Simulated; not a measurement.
A nudged elastic band was laid between two geometries of BFH3Sn (6 atoms, charge 0, multiplicity 2).

The calculation used UKS B3LYP-D4/def2-SVP.

```
movable images  : 9
climbing image  : yes
spring          : 5.0 eV/Å²
optimiser       : quadratic models (default)
start path      : through a guess of the saddle point
force threshold : 0.05 eV/Å
iteration limit : 60
end points      : relaxed
```

Initial state:

```xyz
6
Properties=species:S:1:pos:R:3
F -1.431 -1.426 0.813
B -0.710 -0.946 -0.184
Sn 0.370 1.012 0.051
H -0.732 -1.522 -1.249
H 1.659 1.331 -1.050
H 0.844 1.552 1.619
```

Final state:

```xyz
6
Properties=species:S:1:pos:R:3
F -0.606 -1.414 0.738
B -0.279 -0.753 -0.369
Sn 0.131 1.758 -0.133
H -0.852 -0.962 -1.407
H 0.886 -0.264 -0.379
H 0.720 1.635 1.550
```

**Question.** What changes between the two ends?

**Answer.** Bonds formed: B2–H5.

**Question.** Give the energies along the band, and the barrier.

**Answer.** The forces met the threshold. The highest image is number 7 of 0 to 10, 57.6 kJ/mol above the first end and 87.0 kJ/mol above the last; the last end lies 29.4 kJ/mol below the first. A vibrational analysis at the climbing image gives one clearly imaginary mode, 664i cm⁻¹: a first-order saddle point.

```
image  path coordinate (Å)  energy (kJ/mol)  B2–H5 (Å)
    0                 0.00              0.0       3.40
    1                 0.30              1.2       3.37
    2                 0.59              4.9       3.28
    3                 0.89             11.2       3.13
    4                 1.19             21.1       2.92
    5                 1.48             34.3       2.68
    6                 1.78             48.8       2.41
    7                 2.08             57.6       2.10
    8                 2.38             37.6       1.74
    9                 2.68            -14.2       1.40
   10                 2.99            -29.4       1.26
```

**Question.** What is the geometry of the highest image?

**Answer.** 
```xyz
6
Properties=species:S:1:pos:R:3
F -0.912 -1.438 0.701
B -0.687 -0.661 -0.337
Sn 0.230 1.390 -0.041
H -0.820 -1.061 -1.467
H 1.322 -0.047 -0.391
H 0.867 1.816 1.534
```

**Question.** What are the harmonic wavenumbers there?

**Answer.** 664i, 195, 320, 359, 545, 681, 734, 1042, 1283, 1557, 1754, 2625 cm⁻¹.

The band took 14 iterations and roughly 9 core-minutes.

The run took 4.5 min on 2 threads of Arm Neoverse V1, with other jobs on the host, peak memory 0.19 GiB.
